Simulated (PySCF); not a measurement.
Unknown compound

The spectra below were simulated for a compound C7H7OP.

1H NMR (600 MHz, computed): δ 10.25 (m, 1H), 9.41 (m, 1H), 8.16 (m, 1H), 8.07 (m, 1H), 2.73 (s, 3H).

13C{1H} NMR (computed): δ 197.3 (CH), 175.8 (C), 168.8 (CH), 145.2 (CH), 144.9 (C), 143.6 (CH), 26.2 (CH3).

Method: GIAO PBE0/pcSseg-1 shieldings, coordinates at the GFN2-xTB level, in PySCF 2.14.0 with density-fitted response routines (relativity neglected, no solvent model, one conformer, rapidly exchanging positions averaged).

Chemical shifts δ = σref − σ; 1H, 13C vs TMS, all at this level.

Q: Choose the structure that fits.
A. CC(=O)c1ccccp1
B. CC#CPc1ccco1
C. Cc1ccpc(C=O)c1
D. CC(=O)c1cccpc1
E. C#Cc1pc(C)oc1C

A: C. 

- 7 carbon signals for 7 carbons: no two carbons are equivalent.
- Carbon types of the structure: 2 × C, 4 × CH, 1 × CH3, which accounts for all hydrogens.
- δC 197.3: aldehyde carbonyl carbon; low-lying n→π* states of the double bond to the heteroatom give a large paramagnetic term (-255 ppm).
- δC 175.8, 144.9: substituted aromatic carbon.
- δC 168.8, 145.2, 143.6: aromatic CH.
- δH 10.25: hydrogen on an aldehyde carbonyl carbon; the C=O anisotropy and electron withdrawal place aldehyde protons far downfield.
- δH 9.41, 8.16, 8.07: hydrogen on an aromatic CH.

The others: CC(=O)c1cccpc1 has carbons computed at 201.4, 170.9, 165.0, 142.3, 139.8, 136.0, 28.6; CC(=O)c1ccccp1 has carbons computed at 200.4, 172.5, 163.7, 141.5, 141.5, 135.0, 30.7; CC#CPc1ccco1 has carbons computed at 154.4, 151.7, 123.5, 117.8, 109.8, 77.0, 6.1, with a different DEPT pattern; C#Cc1pc(C)oc1C would give 3 signals for carbon-bound and other non-exchanging H, not 5.

Splittings by 31P in the carbon and heteronuclear signals aren't shown, as no couplings were computed. Shifts are as computed. Against solution values, carbons near 30 ppm lie about +3 ppm off and those near 130 ppm about +5 ppm. Of 1211 compounds with measured shifts, 218 miss one by over three times the rms of a fit or turn the order of signals round; such compounds aren't used in these exercises. Multiplicities follow the n + 1 count of equivalent neighbours, as no J values were calculated; m marks all less simple cases, F and P coupling included.

Run times: 5 timed runs behind this (PBE0/pcSseg-1 NMR shielding; inputs of 16 atoms) took 29 s to 2 min of wall time each (median 90 s), on one thread of Arm Neoverse V1 (where recorded). Some hosts were shared with other jobs.
